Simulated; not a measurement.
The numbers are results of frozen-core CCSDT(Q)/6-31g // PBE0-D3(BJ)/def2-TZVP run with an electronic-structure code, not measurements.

Input:
```yaml
crystal:
  periodic: [false, false, false]
  atoms:
    - { symbol: O, position_ang: [-1.915833, -0.39961, 0.153139] }
    - { symbol: C, position_ang: [-0.788885, -0.034531, -0.006752] }
    - { symbol: Si, position_ang: [0.862069, -0.886286, 0.499241] }
    - { symbol: Cl, position_ang: [2.35714, 0.398581, -0.137429] }
    - { symbol: H, position_ang: [-0.514492, 0.921845, -0.508199] }
basis:
  gaussian: { orbitals: "6-31g" }
correlation:
  method: ccsdt_q
magnetization:
  spin_polarized: true
  initial_magnetization: 2
```

Output:

```
WARN dft: RAYON_NUM_THREADS=2 ignored (pool sized by the plan → 2); use --threads N
Functional definition: HF
959 factors; integrals over basis functions are off by at most 1.5e-7 eV
mean field evaluation 1: about -23440.4012 eV, gradient 2.3e1 eV
mean field evaluation 2: about -23440.4160 eV, gradient 2.3e1 eV
mean field evaluation 4: about -23443.3181 eV, gradient 2.6e0 eV
mean field evaluation 8: about -23443.7815 eV, gradient 1.2e0 eV
mean field evaluation 16: about -23444.0323 eV, gradient 1.4e-4 eV
mean field evaluation 32: about -23440.3350 eV, gradient 1.1e1 eV
mean field evaluation 64: about -23441.8808 eV, gradient 3.1e-3 eV
mean field evaluation 96: about -23439.3975 eV, gradient 8.6e0 eV
mean field evaluation 128: about -23441.1780 eV, gradient 1.2e1 eV
mean field -23444.03228023 eV, -861.5522953626 hartree, gradient 2.1e-6 eV, S^2 2.117417; 1 other end points of the search recorded, 0 dependent functions left out
determinant -23444.03228023 eV, -861.5522953626 hartree, with singles and doubles -23452.31320637 eV, -861.8566137852 hartree
determinant -23441.88079803 eV, -861.4732298501 hartree, with singles and doubles -23449.35048534 eV, -861.7477357958 hartree
12 core orbitals not correlated
reference -23444.03228023 eV, -861.5522953626 hartree; 12, 10 occupied and 22, 24 virtual orbitals, 959 factors
second order -7.43712009 eV of doubles, -0.00000000 eV of singles
cycle   1  -7.59025598 eV  change   -1.5e-1 eV  update   1.3e-1
cycle   2  -8.10207166 eV  change   -5.1e-1 eV  update   6.8e-2
cycle   3  -8.50922387 eV  change   -4.1e-1 eV  update   5.2e-2
cycle   4  -8.58237588 eV  change   -7.3e-2 eV  update   2.8e-2
cycle   5  -8.59114741 eV  change   -8.8e-3 eV  update   2.2e-2
cycle   6  -8.60643607 eV  change   -1.5e-2 eV  update   1.3e-2
cycle   7  -8.62602314 eV  change   -2.0e-2 eV  update   1.0e-2
cycle   8  -8.63824079 eV  change   -1.2e-2 eV  update   6.7e-3
cycle   9  -8.64170101 eV  change   -3.5e-3 eV  update   3.5e-3
cycle  10  -8.64431404 eV  change   -2.6e-3 eV  update   1.7e-3
cycle  11  -8.64340236 eV  change    9.1e-4 eV  update   9.4e-4
cycle  12  -8.64392163 eV  change   -5.2e-4 eV  update   5.0e-4
cycle  13  -8.64425471 eV  change   -3.3e-4 eV  update   2.6e-4
cycle  14  -8.64439940 eV  change   -1.4e-4 eV  update   1.3e-4
cycle  15  -8.64449262 eV  change   -9.3e-5 eV  update   6.7e-5
cycle  16  -8.64453831 eV  change   -4.6e-5 eV  update   3.9e-5
cycle  17  -8.64457124 eV  change   -3.3e-5 eV  update   2.0e-5
cycle  18  -8.64457886 eV  change   -7.6e-6 eV  update   1.0e-5
cycle  19  -8.64459106 eV  change   -1.2e-5 eV  update   5.9e-6
cycle  20  -8.64459858 eV  change   -7.5e-6 eV  update   3.3e-6
cycle  21  -8.64459888 eV  change   -3.0e-7 eV  update   1.5e-6
perturbative correction -0.04108811 eV, -0.0015099601 hartree
Total energy: -23452.71796721 eV, -861.8714884719 hartree
```
